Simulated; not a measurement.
Gas-phase electronic energies from the program, PBE0-D4/def2-TZVP geometries. CCSD(T)/CBS is the MP2 limit (def2-TZVPP, def2-QZVPP) plus CCSD(T) − MP2 in def2-TZVPP, frozen cores. Functionals use def2-TZVPP. One conformer a species, not always the lowest.

`O=CB(O)[SiH3]` + `N=C(N)O` → `N/C(O)=N\C=O` + `OB[SiH3]`  (substitution at a C–B bond)

CCSD(T)/CBS gives -0.52 eV.

(1) Another level gave -0.53 eV. Which?
A. SCS-MP2/def2-TZVPP
B. MP2/def2-TZVPP
C. CAM-B3LYP/def2-TZVPP
D. r2SCAN/def2-TZVPP

(2) What do rigid-rotor, harmonic-oscillator terms from PBE0-D4/def2-TZVP frequencies (298.15 K, 1 bar) make of the CCSD(T)/CBS value? (An estimate is asked.)

Largest T1 diagnostic among the species: 0.016.

Answers

(1) A. SCS-MP2/def2-TZVPP -0.53, r2SCAN -0.71, MP2/def2-TZVPP -0.59, CAM-B3LYP -0.66 eV.

(2) The program gave: ΔZPE = -0.01 eV, ΔH = -0.54 eV, ΔS = -16 J/(mol·K), ΔG = -0.49 eV.

In def2-TZVPP, CCSD(T) changes the Hartree–Fock value by +0.13 eV (the triples alone add −0.02 eV) and MP2 changes it by +0.07 eV. At CCSD(T), def2-SVP lies −0.08 eV from the extrapolated value and def2-TZVPP −0.02 eV. From BLYP to BHLYP (50 % exact exchange), in def2-TZVPP and without D4, ΔE moves by −0.05 eV.

CCSD(T)/CBS has its own doubt, a few kJ/mol and more with outer-core shells, so smaller differences from it don't rank the levels.

Wall times of runs on species here (8 to 10 atoms): PBE0-D4/def2-TZVPP single point (4 runs), 1.9 to 2.5 s each; PBE0-D4/def2-TZVP vibrational analysis (4 runs), 57 s to 3 min each. They ran on 2 to 4 threads of Arm Neoverse V1 or Arm Neoverse V2 (where recorded). Some hosts were shared, so the times are rough. The program was a development build.
